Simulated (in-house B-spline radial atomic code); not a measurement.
Orbital energies and mean radii along the 71-electron series, configuration 1s2 2s2 2p6 3s2 3p6 3d10 4s2 4p6 4d10 4f14 5s2 5p6 5d3/2(3). The effective charge is n√(-2ε), a non-relativistic measure. Computed with a radial B-spline atomic code at the basis-set limit: Dirac-Hartree-Fock, jj configuration that fills j = l - 1/2 first, finite nuclei.

For ions that NIST doesn't list, the configuration is carried over from the isoelectronic series.

```tsv
ion	Z	energy of 5s1/2 (Eh)	mean radius of 5s1/2 (bohr)	energy of 5p1/2 (Eh)	mean radius of 5p1/2 (bohr)	energy of 4f5/2 (Eh)	mean radius of 4f5/2 (bohr)	effective charge of 5s1/2
Bk26+	97	-37.931	0.57908	-35.02	0.59239	-43.825	0.31295	43.549
Cf27+	98	-40.065	0.56707	-37.069	0.57943	-46.406	0.3071	44.758
Es28+	99	-42.26	0.55548	-39.177	0.56696	-49.052	0.30147	45.968
Fm29+	100	-44.517	0.54428	-41.346	0.55493	-51.762	0.29605	47.179
Md30+	101	-46.836	0.53345	-43.578	0.54332	-54.535	0.29084	48.392
No31+	102	-49.219	0.52296	-45.872	0.53211	-57.373	0.28581	49.608
Lr32+	103	-51.665	0.5128	-48.229	0.52126	-60.274	0.28097	50.826
Rf33+	104	-54.177	0.50295	-50.652	0.51077	-63.238	0.27629	52.047
Db34+	105	-56.756	0.49339	-53.141	0.5006	-66.266	0.27177	53.271
Sg35+	106	-59.403	0.48411	-55.697	0.49073	-69.357	0.2674	54.499
Bh36+	107	-62.119	0.47509	-58.323	0.48116	-72.512	0.26318	55.731
Hs37+	108	-64.906	0.46631	-61.018	0.47187	-75.73	0.25909	56.967
Mt38+	109	-67.762	0.45779	-63.785	0.46283	-79.011	0.25513	58.207
Ds39+	110	-70.691	0.44948	-66.626	0.45404	-82.355	0.25129	59.452
Rg40+	111	-73.697	0.44138	-69.541	0.44547	-85.761	0.24757	60.703
Cn41+	112	-76.778	0.43349	-72.534	0.43713	-89.231	0.24396	61.959
Fl43+	114	-83.176	0.41827	-78.759	0.42105	-96.358	0.23705	64.489
Mc44+	115	-86.497	0.41092	-81.996	0.41329	-100.02	0.23374	65.764
Lv45+	116	-89.9	0.40374	-85.319	0.4057	-103.74	0.23053	67.045
Ts46+	117	-93.39	0.39672	-88.731	0.39828	-107.52	0.22741	68.334
Og47+	118	-96.968	0.38985	-92.234	0.39101	-111.36	0.22437	69.631
```

Question: How does the screening of 5s1/2 change?

Answer: Z less the effective charge goes from 53.45 at Z = 97 to 48.37 at Z = 118.

Time and hardware: 21 timed runs behind this took 0.69 to 1.7 s of wall time each (median 1 s), on one thread (processor not recorded).
